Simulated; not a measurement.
Species: the sulfur ion S+. Configuration: [Ne] 3s2 3p2 4s1 (not the ground configuration).

Method: non-relativistic Kohn-Sham, PBEsol, spin-polarised, spherical densities, point nucleus; open shells are filled with parallel spins first; computed with a radial shooting solver on a logarithmic mesh with Libxc functionals.

Energy parts (eV):
| part | energy |
|---|---|
| total | -10787.633 |
| kinetic | 10773.056 |
| electron-nucleus | -25443.105 |
| Hartree | 4541.695 |
| exchange-correlation | -659.280 |

Orbitals (lengths in bohr, moments of r in powers of bohr; <r^-3> diverges for s and p1/2):
orbital  occ.  eigenvalue (eV)  <r^-3>      <r>
1s up       1        -2412.654       -  0.09741
1s down     1        -2412.273       -  0.09740
2s up       1        -228.5924       -   0.4814
2s down     1        -228.2038       -   0.4811
2p up       3        -175.0633   80.47   0.4430
2p down     3        -174.5456   80.43   0.4426
3s up       1         -33.5218       -    1.590
3s down     1         -30.7328       -    1.598
3p up       2         -22.3474   7.282    1.786
3p down     0         -19.6675   7.156    1.814
3d up       0          -7.8778  0.3003    2.636
4s up       1          -7.7378       -    4.325
4p up       0          -5.4559   1.041    5.095

The highest occupied level is 4s up at -7.738 eV. The configuration is held as typed, so some empty levels lie below it. The spin density at the nucleus is 1.379 e/bohr^3 (1s -0.202, 2s 0.052, 3s -0.019, 4s 1.548), a Fermi contact field of 72.3 T. Virial ratio -V/T = 2.00135. Spin moment in Bohr magnetons: 3. The density falls to 0.001 e/bohr^3 at r = 4.69 bohr. Summed over all electrons, <r^2> = 36.38 bohr^2, which gives a Langevin (diamagnetic) susceptibility term of -28.8 x 10^-6 cm^3/mol.

Timing: the run behind this took 0.13 s on one thread (processor not recorded).
